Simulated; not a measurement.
Reactions of `CBF`.

Isolated molecules relaxed with PBE0-D4/def2-TZVP; ΔE leaves out vibrations. CBS: MP2 limit from def2 TZ/QZ plus the TZ coupled-cluster correction, frozen cores. This one scheme is used for every species. Functionals use def2-TZVPP. Elements past krypton have def2 core potentials. For Ga, Ge, Se, Sn outer-core shells are correlated without core-valence functions, which leaves a few kJ/mol of doubt a bond. Scalar relativity is left out up to krypton. Each species was taken in one conformer, which may not be the lowest.

```
                                          reaction  B2PLYP (kcal/mol)  r2SCAN-D4 (kcal/mol)  ωB97X-V (kcal/mol)  CCSD(T)/CBS(def2) (kcal/mol)
             `CBF` + `NC=[Se]` → `CBNC=[Se]` + H–F                9.6                   9.9                10.0                           6.2
                   `CBF` + `CNC` → `CBN(C)C` + H–F                2.0                   1.4                 1.9                          -1.2
               `CBF` + `N=CCN` → `N=CC(N)BF` + CH₄                3.0                   2.5                 3.0                           2.5
                   `CBF` + `O=CO` → `CBOC=O` + H–F               10.9                  11.4                10.8                           8.4
`CBF` + `[GaH2][SnH3]` → `C[BH][SnH2][GaH2]` + H–F               39.3                  38.1                39.1                          34.6
           `CBF` + `C=C(O)Cl` → `C=C(Cl)OC` + `BF`               23.7                  25.3                23.5                          23.9
    `CBF` + `C[NH][GeH3]` → `C[N]([GeH3])BF` + CH₄              -33.4                 -33.5               -32.6                         -33.5
               `CBF` + `CCOCC` → `CCOB(C)F` + `CC`              -53.5                 -53.9               -52.0                         -53.3
   `CBF` + `C[Si](C)(C)O` → `C[Si](C)(C)OBF` + CH₄              -36.6                 -36.7               -36.1                         -36.3
             `CBF` + `[SiH3]S` → `CBS[SiH3]` + H–F               16.0                  14.4                15.5                          12.8
```

Largest T1 diagnostic: 0.017, for `CBNC=[Se]`.

Wall-clock times of runs on species here (2 to 17 atoms): PBE0-D4/def2-TZVPP single point (25 runs), 0.15 to 12 s each on 2 to 4 threads, plus one NVIDIA H100 GPU for 3 of the runs; PBE0-D4/def2-TZVP vibrational analysis (21 runs), 1.2 s to 7.5 min each on 2 to 4 threads, plus one NVIDIA H100 GPU for 3 of the runs. They ran on various AMD EPYC, Arm Neoverse and Intel Xeon processors (where recorded). Some hosts and some GPUs were shared with other jobs. The program was a development build.
